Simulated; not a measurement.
Reactions of `C#C[SiH2]S`.

Program: an electronic-structure code. Geometries: PBE0-D4/def2-TZVP. ΔE: electronic, gas phase. CCSD(T)/CBS is the MP2 limit (def2-TZVPP, def2-QZVPP) plus CCSD(T) − MP2 in def2-TZVPP, frozen cores. This one scheme is used for every species. Functionals use def2-TZVPP. B3LYP here is the variant with VWN-RPA as its local correlation; programs differ in this. For Ge outer-core shells are correlated without core-valence functions, which leaves a few kJ/mol of doubt a bond. Scalar relativity is left out up to krypton. One conformer a species, not always the lowest.

```json
{"reaction": "`C#C[SiH2]S` + GeH₄ → `C#C[SiH2][GeH3]` + H₂S", "PBE0-D4 (kcal/mol)": "8.2", "B3LYP-D4 (kcal/mol)": "8.8", "PBE-D4 (kcal/mol)": "7.6", "CCSD(T)/CBS(def2) (kcal/mol)": "9.0"}
{"reaction": "`C#C[SiH2]S` + `BO` → `BO[SiH2]C#C` + H₂S", "PBE0-D4 (kcal/mol)": "-4.6", "B3LYP-D4 (kcal/mol)": "-7.7", "PBE-D4 (kcal/mol)": "-3.6", "CCSD(T)/CBS(def2) (kcal/mol)": "-7.4"}
{"reaction": "`C#C[SiH2]S` + `CCS` → `C#CCCS` + `[SiH3]S`", "PBE0-D4 (kcal/mol)": "11.7", "B3LYP-D4 (kcal/mol)": "12.7", "PBE-D4 (kcal/mol)": "11.7", "CCSD(T)/CBS(def2) (kcal/mol)": "13.4"}
{"reaction": "`C#C[SiH2]S` + CH₃SH → `CS[SiH2]S` + acetylene", "PBE0-D4 (kcal/mol)": "-8.3", "B3LYP-D4 (kcal/mol)": "-7.3", "PBE-D4 (kcal/mol)": "-8.4", "CCSD(T)/CBS(def2) (kcal/mol)": "-7.6"}
{"reaction": "`C#C[SiH2]S` + `BNC` → `BN(C)[SiH2]S` + acetylene", "PBE0-D4 (kcal/mol)": "0.8", "B3LYP-D4 (kcal/mol)": "0.2", "PBE-D4 (kcal/mol)": "1.4", "CCSD(T)/CBS(def2) (kcal/mol)": "-0.7"}
{"reaction": "`C#C[SiH2]S` + `[SiH3]S` → `[SiH3]S[SiH2]S` + acetylene", "PBE0-D4 (kcal/mol)": "-8.6", "B3LYP-D4 (kcal/mol)": "-7.4", "PBE-D4 (kcal/mol)": "-8.5", "CCSD(T)/CBS(def2) (kcal/mol)": "-7.9"}
{"reaction": "`C#C[SiH2]S` + `CC(C)C` → `C#CC(C)(C)C` + `[SiH3]S`", "PBE0-D4 (kcal/mol)": "11.3", "B3LYP-D4 (kcal/mol)": "12.1", "PBE-D4 (kcal/mol)": "11.4", "CCSD(T)/CBS(def2) (kcal/mol)": "11.9"}
{"reaction": "`C#C[SiH2]S` + H₂O → `O[SiH2]S` + acetylene", "PBE0-D4 (kcal/mol)": "-14.0", "B3LYP-D4 (kcal/mol)": "-15.4", "PBE-D4 (kcal/mol)": "-13.5", "CCSD(T)/CBS(def2) (kcal/mol)": "-14.7"}
```

Largest T1 diagnostic: 0.014, for `BO`.

Wall-clock times of runs on species here (3 to 16 atoms): PBE-D4/def2-TZVPP single point (19 runs), 0.2 to 3.9 s each on 2 to 4 threads, plus one NVIDIA H100 GPU for one of the runs; PBE0-D4/def2-TZVP vibrational analysis (17 runs), 0.8 s to 2.8 min each on 2 to 4 threads, plus one NVIDIA H100 GPU for one of the runs. They ran on various AMD EPYC, Arm Neoverse and Intel Xeon processors (where recorded). Some hosts and some GPUs were shared with other jobs. The program was a development build.
